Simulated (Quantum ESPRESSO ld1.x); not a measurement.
Rn+, configuration [Hg] 6p3 7s2 (not the ground configuration). All-electron calculation, scalar-relativistic Kohn-Sham, LDA (Slater exchange, Perdew-Wang correlation), spin-polarised, spherical densities, point nucleus; open shells are filled with parallel spins first. Program: ld1.x of Quantum ESPRESSO 7.5.

Normalised radial functions P(r) = r R(r), r in bohr:

```
   r/bohr * 6p down (the largest magnitude, 0.778, reaches the edge; | marks zero)
 0.002543                             *
 0.002984                             *
  0.00353                             *
 0.004143                             *
 0.004901                             |*
 0.005751                             |*
 0.006749                             |*
 0.007984                             |*
 0.009369                             | *
  0.01108                             | *
  0.01301                             | *
  0.01539                             |  *
  0.01805                             |  *
  0.02119                             |   *
  0.02506                             |   *
  0.02941                             |    *
  0.03479                             |    *
  0.04083                             |   *
   0.0483                             |  *
  0.05668                             | *
  0.06651                             *
  0.07868                          *  |
  0.09233                        *    |
   0.1092                       *     |
   0.1282                       *     |
   0.1516                         *   |
   0.1779                            *|
   0.2088                             |  *
    0.247                             |      *
   0.2899                             |        *
   0.3429                             |       *
   0.4024                             |  *
    0.476                         *   |
   0.5586                   *         |
   0.6555               *             |
   0.7754                *            |
     0.91                      *      |
    1.076                             |  *
    1.263                             |            *
    1.494                             |                     *
    1.754                             |                         *
    2.058                             |                          *
    2.434                             |                       *
    2.857                             |                  *
    3.379                             |            *
    3.966                             |       *
    4.691                             |   *
    5.505                             | *
     6.46                             |*
    7.642                             *
    8.968                             *
    10.61                             *
    12.45                             *
    14.73                             *
    17.28                             *
```

6p down (empty): eigenvalue -20.776 eV, 4 radial nodes at r = 0.0651, 0.186, 0.436, 1.03 bohr, <r> = 2.23 bohr, 90 % of the charge inside 3.25 bohr.

Time and hardware: the run behind this took 0.93 s (wall time) on one thread (processor not recorded).
